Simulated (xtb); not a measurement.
xtb input (GFN2-xTB):

```bash
xtb mol.xyz --gfn 2 --sp --chrg 1 --uhf 0
```
mol.xyz:
```
3

Ga     0.30374815     0.11982264     0.09043944
F     -0.68066706     0.93279515    -1.13588949
F     -0.36557658    -1.34551759     0.82437587
```

Output:

```
           -------------------------------------------------
          |                Calculation Setup                |
           -------------------------------------------------

           -------------------------------------------------
          |                 G F N 2 - x T B                 |
           -------------------------------------------------

        Reference                      10.1021/acs.jctc.8b01176
      * Hamiltonian:
        H0-scaling (s, p, d)           1.850000    2.230000    2.230000
        zeta-weighting                 0.500000
      * Dispersion:
        s8                             2.700000
        a1                             0.520000
        a2                             5.000000
        s9                             5.000000
      * Repulsion:
        kExp                           1.500000    1.000000
        rExp                           1.000000
      * Coulomb:
        alpha                          2.000000
        third order                    shell-resolved
        anisotropic                    true
        a3                             3.000000
        a5                             4.000000
        cn-shift                       1.200000
        cn-exp                         4.000000
        max-rad                        5.000000

          ...................................................
          :                      SETUP                      :
          :.................................................:
          :  # basis functions                  18          :
          :  # atomic orbitals                  17          :
          :  # shells                            7          :
          :  # electrons                        16          :
          :  max. iterations                   250          :
          :  Hamiltonian                  GFN2-xTB          :
          :  restarted?                      false          :
          :  GBSA solvation                  false          :
          :  PC potential                    false          :
          :  electronic temp.          300.0000000     K    :
          :  accuracy                    1.0000000          :
          :  -> integral cutoff          0.2500000E+02      :
          :  -> integral neglect         0.1000000E-07      :
          :  -> SCF convergence          0.1000000E-05 Eh   :
          :  -> wf. convergence          0.1000000E-03 e    :
          :  Broyden damping             0.4000000          :
          :  net charge                          1          :
          :  unpaired electrons                  0          :
          ...................................................

 iter      E             dE          RMSdq      gap      omega  full diag
   1    -10.1644386 -0.101644E+02  0.155E+01    1.71       0.0  T
   2    -10.1653058 -0.867175E-03  0.984E+00    1.90       1.0  T
   3    -10.1515024  0.138034E-01  0.214E+00    1.51       1.0  T
   4    -10.1667391 -0.152367E-01  0.290E-01    1.80       1.0  T
   5    -10.1667330  0.604015E-05  0.131E-01    1.83       1.0  T
   6    -10.1667590 -0.259716E-04  0.246E-02    1.82       2.3  T
   7    -10.1667585  0.490024E-06  0.319E-02    1.82       1.8  T
   8    -10.1667591 -0.607096E-06  0.891E-03    1.81       6.5  T
   9    -10.1667592 -0.783042E-07  0.590E-04    1.81      97.9  T
  10    -10.1667592 -0.245262E-09  0.355E-04    1.81     162.6  T

   *** convergence criteria satisfied after 10 iterations ***

         #    Occupation            Energy/Eh            Energy/eV
      -------------------------------------------------------------
         1        2.0000           -1.1400091             -31.0212
         2        2.0000           -1.1334854             -30.8437
         3        2.0000           -0.9125934             -24.8329
         4        2.0000           -0.8400181             -22.8581
         5        2.0000           -0.8391311             -22.8339
         6        2.0000           -0.8371095             -22.7789
         7        2.0000           -0.8359511             -22.7474
         8        2.0000           -0.8306084             -22.6020 (HOMO)
         9                         -0.7639160             -20.7872 (LUMO)
        10                         -0.4550881             -12.3836
        11                         -0.3922095             -10.6726
        12                         -0.3605534              -9.8112
        13                         -0.3011650              -8.1951
       ...                                ...                  ...
        17                          0.5878164              15.9953
      -------------------------------------------------------------
                  HL-Gap            0.0666924 Eh            1.8148 eV
             Fermi-level           -0.7972622 Eh          -21.6946 eV

 SCC (total)                   0 d,  0 h,  0 min,  0.002 sec
 SCC setup                      ...        0 min,  0.000 sec (  3.769%)
 Dispersion                     ...        0 min,  0.000 sec (  0.965%)
 classical contributions        ...        0 min,  0.000 sec (  1.111%)
 integral evaluation            ...        0 min,  0.000 sec ( 17.626%)
 iterations                     ...        0 min,  0.001 sec ( 53.999%)
 molecular gradient             ...        0 min,  0.000 sec ( 17.646%)
 printout                       ...        0 min,  0.000 sec (  4.561%)

         :::::::::::::::::::::::::::::::::::::::::::::::::::::
         ::                     SUMMARY                     ::
         :::::::::::::::::::::::::::::::::::::::::::::::::::::
         :: total energy             -10.161331240722 Eh    ::
         :: gradient norm              0.015364574125 Eh/a0 ::
         :: HOMO-LUMO gap              1.814791877420 eV    ::
         ::.................................................::
         :: SCC energy               -10.166759192028 Eh    ::
         :: -> isotropic ES            0.187685173358 Eh    ::
         :: -> anisotropic ES          0.001837109985 Eh    ::
         :: -> anisotropic XC         -0.000948652377 Eh    ::
         :: -> dispersion             -0.000653653345 Eh    ::
         :: repulsion energy           0.005427951306 Eh    ::
         :: add. restraining           0.000000000000 Eh    ::
         :: total charge               1.000000000000 e     ::
         :::::::::::::::::::::::::::::::::::::::::::::::::::::

           -------------------------------------------------
          |                Property Printout                |
           -------------------------------------------------

    * Orbital Energies and Occupations

         #    Occupation            Energy/Eh            Energy/eV
      -------------------------------------------------------------
         1        2.0000           -1.1400091             -31.0212
         2        2.0000           -1.1334854             -30.8437
         3        2.0000           -0.9125934             -24.8329
         4        2.0000           -0.8400181             -22.8581
         5        2.0000           -0.8391311             -22.8339
         6        2.0000           -0.8371095             -22.7789
         7        2.0000           -0.8359511             -22.7474
         8        2.0000           -0.8306084             -22.6020 (HOMO)
         9                         -0.7639160             -20.7872 (LUMO)
        10                         -0.4550881             -12.3836
        11                         -0.3922095             -10.6726
        12                         -0.3605534              -9.8112
        13                         -0.3011650              -8.1951
        14                         -0.2622328              -7.1357
        15                         -0.2555163              -6.9530
Note: The following floating-point exceptions are signalling: IEEE_DENORMAL
normal termination of xtb
        16                          0.1544942               4.2040
        17                          0.5878164              15.9953
      -------------------------------------------------------------
                  HL-Gap            0.0666924 Eh            1.8148 eV
             Fermi-level           -0.7972622 Eh          -21.6946 eV

     #   Z          covCN         q      C6AA      α(0)
     1  31 Ga       1.384     0.883   231.675    36.285
     2   9 F        0.692     0.058     8.894     3.521
     3   9 F        0.692     0.058     8.894     3.521

 Mol. C6AA /au·bohr⁶  :        417.149825
 Mol. C8AA /au·bohr⁸  :      33227.603994
 Mol. α(0) /au        :         43.327356

Wiberg/Mayer (AO) data.
largest (>0.10) Wiberg bond orders for each atom

 ---------------------------------------------------------------------------
     #   Z sym  total        # sym  WBO       # sym  WBO       # sym  WBO
 ---------------------------------------------------------------------------
     1  31 Ga   2.383 --     3 F    1.191     2 F    1.191
     2   9 F    1.550 --     1 Ga   1.191     3 F    0.359
     3   9 F    1.550 --     1 Ga   1.191     2 F    0.359
 ---------------------------------------------------------------------------

Topologies differ in total number of bonds
Writing topology from bond orders to xtbtopo.mol

molecular dipole:
                 x           y           z       tot (Debye)
 q only:        0.392       0.154       0.117
   full:        1.183       0.467       0.352       3.355
molecular quadrupole (traceless):
                xx          xy          yy          xz          yz          zz
 q only:       -0.105       0.127       0.178       0.278      -0.627      -0.073
  q+dip:        0.942       0.624      -0.424       0.462       0.221      -0.518
   full:        1.760       0.593      -1.174      -0.095       2.167      -0.586

           -------------------------------------------------
          | TOTAL ENERGY              -10.161331240722 Eh   |
          | GRADIENT NORM               0.015364574125 Eh/α |
          | HOMO-LUMO GAP               1.814791877420 eV   |
           -------------------------------------------------

------------------------------------------------------------------------
------------------------------------------------------------------------
 total:
 SCF:
```

This state (charge 1, singlet) is run at the relaxed geometry of the species with charge 0 and multiplicity 2.
